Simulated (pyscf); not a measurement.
TeH₂ + germylene (GeH₂) [singlet] → H₃Ge–TeH (insertion; singlet surface; H–Te broken, Ge–Te, Ge–H formed). Single points on ωB97X-D3(BJ)/def2-SVP structures (PySCF, gas phase). MP2 and CC: frozen core, UHF for open shells. ΔMP2 is the change of the MP2 total energy from the triple- to the quadruple-zeta basis. Energies in kcal/mol from the separated reactants.

| level | barrier | reaction energy |
|---|---|---|
| PBE/def2-TZVP | ___ | -53.9 |
| r²SCAN/def2-TZVP | -17.0 | -58.8 |
| PBE0-D3(BJ)/def2-TZVP | -14.6 | -58.2 |
| ωB97M-D3(BJ)/def2-TZVP | -4.7 | -51.6 |
| HF/def2-TZVP | 10.8 | -49.8 |
| CCSD/def2-TZVPP | -4.6 | -54.5 |
| CCSD(T)/def2-TZVPP + ΔMP2(QZVPP) | ___ | ___ |

Q: What belongs in the gaps?

A: 
- PBE/def2-TZVP, barrier: -16.6
- CCSD(T)/def2-TZVPP + ΔMP2(QZVPP), barrier: -10.3
- CCSD(T)/def2-TZVPP + ΔMP2(QZVPP), reaction energy: -55.9

On the reactant side the descent ends in an adduct with a Ge–Te, Ge–H contact, 11.3 kcal/mol under the separated species and 0.9 kcal/mol under the saddle at ωB97X-D3(BJ)/def2-TZVP. At ωB97M-D3(BJ)/def2-TZVP, CCSD, CCSD(T) the saddle lies under the separated reactants, which points to a path from their complex (located at ωB97X-D3(BJ) alone). At PBE, r²SCAN, PBE0-D3(BJ) this geometry lies under the separated reactants too. All values in the table are single points on the ωB97X-D3(BJ) structures; the other levels' own saddles were not searched for. What is counted as formed (Ge–Te, Ge–H) is already present as a longer contact in the reactant adduct; forming that adduct is a step of its own. This is the saddle that the search found; another between the same sides may lie lower. The CCSD(T) − MP2 part came from the unnamed code, without density fitting, on the same reference. The frozen core leaves the outer d or s,p core shells of the metals and heavy elements correlated in the MP2 and CC values, and def2-TZVPP describes them poorly, which can shift differences by a few kcal/mol. Elements up to Kr have no core potential and no relativistic terms here. Elements past Kr carry the def2 core potentials, without spin-orbit coupling.
